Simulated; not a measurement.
def2 core potentials replace the inner electrons of Sn.

Cartesian coordinates (Å):
```xyz
63

Sn     2.1508     0.2073    -1.1183
Sn     0.4389     2.9773    -0.6944
Sn    -2.8253     2.8584    -1.1020
Sn    -4.3521    -0.0148    -0.6322
Sn    -2.6255    -2.7808    -1.0558
Sn     0.6380    -2.6670    -0.6580
O      1.4444     1.5207     0.3929
O     -1.3289     2.9996     0.4082
O     -3.5713     1.5879     0.4435
O     -3.4603    -1.5423     0.4667
O     -1.1187    -2.7989     0.4574
O      1.5537    -1.1445     0.4183
Sn     0.9233     0.1882     2.0286
Sn    -2.0967     1.7881     2.0098
Sn    -1.9842    -1.6169     2.0404
O     -1.0547     0.1130     1.2109
O     -0.1560     1.8555     2.9482
O     -2.8892     0.0637     3.0478
O     -0.1063    -1.4458     3.0596
O      1.2762     1.7442    -2.2283
O     -1.0668     2.9895    -2.2122
O     -3.7389     1.3225    -2.1770
O     -3.6438    -1.3302    -2.1558
O     -0.8650    -2.8057    -2.1690
O      1.3846    -1.4000    -2.2059
Sn    -0.1987     1.8142    -3.7911
Sn    -3.0929     0.0055    -3.7530
Sn    -0.0812    -1.5951    -3.7681
O     -1.1183     0.0805    -2.9568
O     -2.1226     1.6496    -4.7543
O     -2.0093    -1.5801    -4.7335
O      0.7172     0.1313    -4.7843
H      3.8514     0.2641    -1.2887
H      1.2325     4.4872    -0.5857
H     -3.7327     4.2995    -1.2444
H     -6.0528    -0.0752    -0.4736
H     -3.4287    -4.2847    -1.1744
H      1.5294    -4.1207    -0.5293
H     -2.8727     2.9938     2.9555
H     -2.6792    -2.8759     2.9801
H     -0.0131     2.1890     3.8545
H     -3.6941     0.0379     3.6001
H      0.3111    -2.1446     3.5988
H      0.4578     3.0616    -4.7708
H     -4.5238    -0.0531    -4.6992
H      0.6624    -2.8113    -4.7245
H     -2.4979     2.2358    -5.4391
H     -2.3445    -2.2056    -5.4040
H      1.4557     0.1523    -5.4227
C      2.7579     0.1735     3.1896
C      3.9873     0.6850     2.4260
C      5.1285     0.2169     3.3450
C      4.7049    -1.2016     3.7908
C      3.1469    -1.2375     3.6884
H      2.5379     0.8493     4.0430
H      4.0757     0.1734     1.4413
H      3.9715     1.7767     2.2399
H      5.1932     0.8971     4.2197
H      6.1173     0.2374     2.8462
H      5.0566    -1.4355     4.8133
H      5.1446    -1.9667     3.1206
H      2.6600    -1.4714     4.6567
H      2.8366    -2.0209     2.9651
```
Charge +2, spin multiplicity 1.

Q: Estimate the vertical electron affinity (Delta-SCF), LUMO, HOMO, total energy and HOMO–LUMO gap that PBE0-D3(BJ)/def2-SVP // PBE-D3(BJ)/def2-SVP returns for this input.

A: 
```json
{
 "vertical electron affinity (Delta-SCF)": "6.36 eV",
 "LUMO": "-7.37 eV",
 "HOMO": "-12.51 eV",
 "total_energy": "-4279.6585 Ha",
 "HOMO–LUMO gap": "5.13 eV"
}
```
